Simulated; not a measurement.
Program: an electronic-structure code.

Input:

```yaml
crystal:
  periodic: [false, false, false]
  atoms:
    - { symbol: B, position_ang: [-0.094334, -0.55184, -0.317808] }
    - { symbol: H, position_ang: [-0.120776, -1.56114, 0.331944] }
    - { symbol: "N", position_ang: [1.146485, 0.078597, -0.54921] }
    - { symbol: H, position_ang: [2.013937, -0.333824, -0.249313] }
    - { symbol: H, position_ang: [1.267443, 0.907777, -1.111358] }
    - { symbol: "N", position_ang: [-1.322918, -3.9e-05, -0.771314] }
    - { symbol: H, position_ang: [-2.18239, -0.518446, -0.687427] }
    - { symbol: H, position_ang: [-1.377847, 0.745293, -1.450563] }
    - { symbol: S, position_ang: [-0.620122, 2.784893, 1.311672] }
    - { symbol: H, position_ang: [-1.230171, 1.726175, 0.730172] }
    - { symbol: H, position_ang: [0.556492, 2.133555, 1.344005] }
basis:
  gaussian: { orbitals: "6-31G*" }
hamiltonian:
  xc: pbe0
  dispersion: d4
neb:
  order_check: false
  images: 5
  f_tol: 0.03
  max_iterations: 8
  max_displacement: 0.5
  optimiser: fire
  final_atoms:
    - { symbol: B, position_ang: [-0.37484943, 1.02137735, -0.54208279] }
    - { symbol: H, position_ang: [1.22654679, -1.4714079, 2.19499819] }
    - { symbol: "N", position_ang: [0.94511192, 0.51292131, -0.58014173] }
    - { symbol: H, position_ang: [1.20038559, -0.32916138, -1.07096494] }
    - { symbol: H, position_ang: [1.72779551, 1.00511927, -0.18212491] }
    - { symbol: "N", position_ang: [-1.49281286, 0.27307326, -0.97648681] }
    - { symbol: H, position_ang: [-1.41879891, -0.68071212, -1.29444986] }
    - { symbol: H, position_ang: [-2.40376393, 0.6760605, -1.11704953] }
    - { symbol: S, position_ang: [-0.57300282, 2.7462408, 0.10498295] }
    - { symbol: H, position_ang: [-1.88025191, 2.66015442, 0.41082965] }
    - { symbol: H, position_ang: [1.07943906, -1.0026645, 1.63328979] }
  initial_path:
    images:
      - { positions_ang: [[-0.094334, -0.55184, -0.317808], [-0.120776, -1.56114, 0.331944], [1.146485, 0.078597, -0.54921], [2.013937, -0.333824, -0.249313], [1.267443, 0.907777, -1.111358], [-1.322918, -3.9e-05, -0.771314], [-2.18239, -0.518446, -0.687427], [-1.377847, 0.745293, -1.450563], [-0.620122, 2.784893, 1.311672], [-1.230171, 1.726175, 0.730172], [0.556492, 2.133555, 1.344005]] }
      - { positions_ang: [[-0.05653706, -0.36876205, -0.22717742], [-0.07268333, -1.08906966, 0.71712488], [1.21703395, 0.09256456, -0.63837544], [1.96221533, -0.47309172, -0.55020447], [1.4360574, 0.96412352, -1.07708738], [-1.32344277, 0.00581901, -0.78703809], [-2.10872248, -0.62214234, -0.72369687], [-1.45404845, 0.7896545, -1.42340006], [-0.52389754, 2.51420416, 1.15178826], [-1.36966024, 1.94128699, 0.67843703], [0.3294842, 1.65641404, 1.46042957]] }
      - { positions_ang: [[-0.01874013, -0.1856841, -0.13654685], [-0.02459066, -0.61699932, 1.10230575], [1.28758289, 0.10653212, -0.72754088], [1.91049367, -0.61235944, -0.85109595], [1.60467179, 1.02047003, -1.04281675], [-1.32396753, 0.01167702, -0.80276219], [-2.03505496, -0.72583868, -0.75996673], [-1.53024991, 0.83401601, -1.39623712], [-0.42767309, 2.24351531, 0.99190453], [-1.50914948, 2.15639897, 0.62670205], [0.1024764, 1.17927308, 1.57685414]] }
      - { positions_ang: [[0.01905681, -0.00260615, -0.04591627], [0.02350202, -0.14492898, 1.48748663], [1.35813184, 0.12049968, -0.81670632], [1.858772, -0.75162716, -1.15198742], [1.77328619, 1.07681655, -1.00854613], [-1.3244923, 0.01753503, -0.81848628], [-1.96138744, -0.82953502, -0.7962366], [-1.60645136, 0.87837751, -1.36907419], [-0.33144863, 1.97282647, 0.83202079], [-1.64863872, 2.37151096, 0.57496708], [-0.1245314, 0.70213211, 1.69327871]] }
      - { positions_ang: [[-0.11224527, 0.33872168, -0.21130511], [0.42451694, -0.58708862, 1.72332382], [1.22045853, 0.25130689, -0.73785146], [1.63930986, -0.61080524, -1.12497993], [1.75812263, 1.05291746, -0.73307239], [-1.38059915, 0.10271444, -0.87115312], [-1.7805246, -0.77992738, -0.96230769], [-1.87222222, 0.81093851, -1.28506597], [-0.4119667, 2.23063124, 0.58967485], [-1.72584312, 2.46772545, 0.5202546], [0.27679208, 0.13386658, 1.67328241]] }
      - { positions_ang: [[-0.24354735, 0.68004951, -0.37669395], [0.82553186, -1.02924826, 1.95916101], [1.08278523, 0.3821141, -0.6589966], [1.41984772, -0.46998331, -1.09797244], [1.74295907, 1.02901836, -0.45759865], [-1.43670601, 0.18789385, -0.92381997], [-1.59966175, -0.73031975, -1.12837878], [-2.13799307, 0.74349951, -1.20105775], [-0.49248476, 2.48843602, 0.3473289], [-1.80304752, 2.56393993, 0.46554212], [0.67811557, -0.43439896, 1.6532861]] }
      - { positions_ang: [[-0.37484943, 1.02137735, -0.54208279], [1.22654679, -1.4714079, 2.19499819], [0.94511192, 0.51292131, -0.58014173], [1.20038559, -0.32916138, -1.07096494], [1.72779551, 1.00511927, -0.18212491], [-1.49281286, 0.27307326, -0.97648681], [-1.41879891, -0.68071212, -1.29444986], [-2.40376393, 0.6760605, -1.11704953], [-0.57300282, 2.7462408, 0.10498295], [-1.88025191, 2.66015442, 0.41082965], [1.07943906, -1.0026645, 1.63328979]] }
  n_images: 5
```

Run as:

```bash
$ dft run input.yaml --threads 1 --pin off --max-ram 2048MiB --backend cpu --events-out ev --progress --plain --runs-dir out
```

Question: What happens when this is run?

Answer: The input was rejected before any iteration.

```
Error: YAML parse error: error: line 48 column 3: unknown field `n_images`, expected one of images, spring, climbing, order_check, relax_end_points, f_tol, exx_force_gate, max_iterations, max_displacement, density_extrapolation, optimiser, initial_path, freeze_fraction, magnetization_jump, magnetization_bend, levels_near_fermi, parallel_images, constraints, final_atoms
  --> <input>:48:3
   |
46 |       - { positions_ang: [[-0.24354735, 0.68004951, -0.37669395], […
47 |       - { positions_ang: [[-0.37484943, 1.02137735, -0.54208279], […
48 |   n_images: 5
   |   ^ unknown field `n_images`, expected one of images, spring, climbing, order_check, relax_end_points, f_tol, exx_force_gate, max_iterations, max_displacement, density_extrapolation, optimiser, initial_path, freeze_fraction, magnetization_jump, magnetization_bend, levels_near_fermi, parallel_images, constraints, final_atoms
```

The PBE0-D4/6-31G* path search behind this (11 atoms in its input) lasted 0.02 s of wall time on one thread of Arm Neoverse V2. The host was shared with other jobs. The program was a development build.
